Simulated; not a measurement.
Two structures of C3H11BS, closed shell, reached by relaxing down either side of one saddle point (PBE0-D4/def2-TZVP). Energies are electronic, without zero-point energy. Computed with an electronic-structure code (basis: def2-TZVPP and def2-QZVPP); correlated methods freeze the cores. Extrapolation: Hartree–Fock as exp(−7.88 √X), correlation as X^−2.97. First:

B1  (-0.045, -0.037, 0.400)
C2  (0.008, 1.536, 0.277)
C3  (-1.446, -0.752, 0.520)
C4  (1.257, -0.821, 0.822)
H5  (-0.660, 0.338, -2.746)
S6  (0.250, -0.574, -2.372)
H7  (-0.813, 1.970, -0.299)
H8  (-0.094, 1.933, 1.298)
H9  (0.956, 1.925, -0.104)
H10  (-1.749, -0.683, 1.575)
H11  (-1.423, -1.818, 0.280)
H12  (-2.244, -0.275, -0.055)
H13  (2.185, -0.386, 0.443)
H14  (1.320, -0.764, 1.919)
H15  (1.234, -1.885, 0.573)
H16  (1.263, 0.291, -2.532)
(Å)

Second:

```xyz
16
angstrom
B -0.0522 -1.1317 -0.4065
C -0.0802 2.5268 0.1647
C -1.4403 -1.3700 0.2824
C 1.2660 -1.0171 0.4317
H -0.3572 1.9585 -0.7229
S -0.0580 -1.0256 -2.2004
H -0.3102 3.5806 0.0090
H -0.6398 2.1586 1.0245
H 0.9874 2.4117 0.3512
H -1.7116 -0.4664 0.8419
H -1.3708 -2.1698 1.0272
H -2.2631 -1.5984 -0.3971
H 2.1089 -0.5645 -0.0934
H 1.1006 -0.4723 1.3659
H 1.5712 -2.0302 0.7248
H 1.2495 -0.7901 -2.4028
```

Question: Which bonds change from the first to the second?

Answer: C₃H₉B ([CH3][B]([CH3])[CH3]) + H₂S → C₂H₇BS ([CH3][B]([CH3])[SH]) + CH₄; bonds formed: B1–S6, C2–H5; bonds broken: B1–C2, H5–S6.

Question: Give the saddle point's structure and its height above each. (An estimate is asked for; the value comes from the calculation.)

Answer: Computed: 98.1 kJ/mol above the first and 188.9 kJ/mol above the second (CCSD(T) at an estimated basis limit (MP2 extrapolated from triple and quadruple zeta, plus CCSD(T) − MP2 in triple zeta)).
```
16
angstrom
B -0.0588 -0.1994 -0.0459
C -0.0832 1.5527 0.0509
C -1.4719 -0.7587 0.4152
C 1.2897 -0.7405 0.5879
H -0.0719 0.7159 -1.1253
S -0.0247 -0.5546 -2.1177
H -0.9606 2.0885 -0.3208
H -0.1422 1.5545 1.1421
H 0.8275 2.0861 -0.2317
H -1.6466 -0.5133 1.4691
H -1.5114 -1.8478 0.3247
H -2.3158 -0.3518 -0.1512
H 2.1906 -0.2770 0.1735
H 1.3016 -0.5515 1.6680
H 1.3808 -1.8215 0.4485
H 1.2970 -0.3816 -2.2873
```

No T1 diagnostic of these runs exceeds 0.011.

Labels in which every atom is bracketed show which atoms are joined, not bond orders.

For scale, one of the runs: CCSD(T)/def2-TZVPP, 320 basis functions, launched by `dft run in.yaml --threads 8 --pin off --events-out ev --progress --plain --max-ram 19148MiB`. Hardware: 8 CPU threads of an Arm Neoverse V2, shared host. Wall time 3.6 min; peak host memory 13 GiB.
